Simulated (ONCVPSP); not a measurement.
# Am (Z = 95) ONCV: all-electron and pseudo phase curves

```
Element                 : Am (Z = 95)
Generator               : ONCVPSP 4.0.1
Type                    : optimised norm-conserving Vanderbilt (ONCV)
Functional              : PBE
Relativity              : fully relativistic
Frozen core             : [Xe] 4f14 5d10 5f6
Valence charge          : 11
Reference configuration : 6s2 6p6 6d1 7s1.5 (charge +0.5)
Partial waves           : 6s+7s: rc 2.55 bohr, ncon 4, nbas 8, qcut 4.2 1/bohr, 2 projectors; 6p: rc 1.75 bohr, ncon 4, nbas 8, qcut 5.3 1/bohr, 2 projectors, debl 0.7 Ha; 6d: rc 3.65 bohr, ncon 5, nbas 9, qcut 3.8 1/bohr, 2 projectors, debl 2.7 Ha
Local potential         : polynomial inside 1.30 bohr (lpopt 5, dvloc0 3 Ha)
Core correction         : Teter function, fcfact 5.75, rcfact 1.6
```

Open shells are filled in proportion to 2j + 1.

In the p channel the program set the typed energies aside and used -0.945, 0.250 Ha (j = l + 1/2; the other j can differ).

The phase is arctan(r·R′/R) of the radial function R(r), unwrapped; energies in Ha, scanned from -4 to 5 Ha. A pole is an energy at which the radial function vanishes at the test radius. The pseudo phase is shifted by a multiple of π to meet the all-electron one at the reference energy, and phase errors are pseudo minus all-electron; the curves can meet again beyond the range given. Levels narrower than the energy grid can be missing from the lists of poles. Where the grid stepped over a known ghost or core level, its pole and its step of π were put in at the level’s energy.

For each channel, where are the poles, and over which energies does the pseudopotential scatter like the atom?

| channel | radius (bohr) | reference energy (Ha) | poles, all-electron | poles, pseudo | unbroken range about the reference energy with phases within 0.05 rad | phase error 1 Ha above the reference energy (rad) |
| --- | --- | --- | --- | --- | --- | --- |
| s | 2.59 | -0.26 | -2.01, 2.01 | -2.01, -1.20, 2.00 | -1.2 to 3.5 | +0.001 |
| p3/2 | 1.78 | -0.94 | 1.40 | 1.40, 3.16 | below 2.8 | -0.000 |
| p1/2 | 1.78 | -1.35 | 0.20 | 0.20 | below 3.3 | -0.000 |
| d5/2 | 3.71 | -0.17 | 0.02, 1.76, 4.53 | 0.02, 1.76, 4.50 | the whole range | +0.001 |
| d3/2 | 3.71 | -0.19 | -0.03, 1.68, 4.42 | -0.03, 1.68, 4.53 | the whole range | +0.008 |

Note: ghosts flagged at negative energy: s at -32.6 eV; GHOST(+) flagged for p3/2 at 86.4 eV, p1/2 at 150.6 eV, d5/2 at 162.5 eV, d3/2 at 205.9 eV. A true bound ghost makes a file unfit for plane-wave use.

Phases in the s channel:

| E (Ha) | all-electron | pseudo |
| --- | --- | --- |
| -3.98 | 1.385 | 4.526 |
| -3.50 | 1.362 | 4.503 |
| -3.02 | 1.324 | 4.465 |
| -2.54 | 1.229 | 4.370 |
| -2.06 | -1.472 | 1.669 |
| -1.58 | -1.806 | 1.335 |
| -1.10 | -1.943 | -1.938 |
| -0.62 | -2.220 | -2.219 |
| -0.14 | -3.202 | -3.201 |
| 0.34 | -4.219 | -4.218 |
| 0.82 | -4.500 | -4.500 |
| 1.30 | -4.617 | -4.616 |
| 1.78 | -4.686 | -4.686 |
| 2.26 | -4.739 | -4.741 |
| 2.74 | -4.792 | -4.798 |
| 3.22 | -4.860 | -4.882 |
| 3.70 | -4.985 | -5.090 |
| 4.18 | -5.411 | -6.528 |
| 4.66 | -7.072 | -7.554 |

The phases are scanned on a grid, which can step over a narrow ghost, so a range of agreement may be shorter than given.

The ONCVPSP run behind this needed 13 s on one thread (processor not recorded).
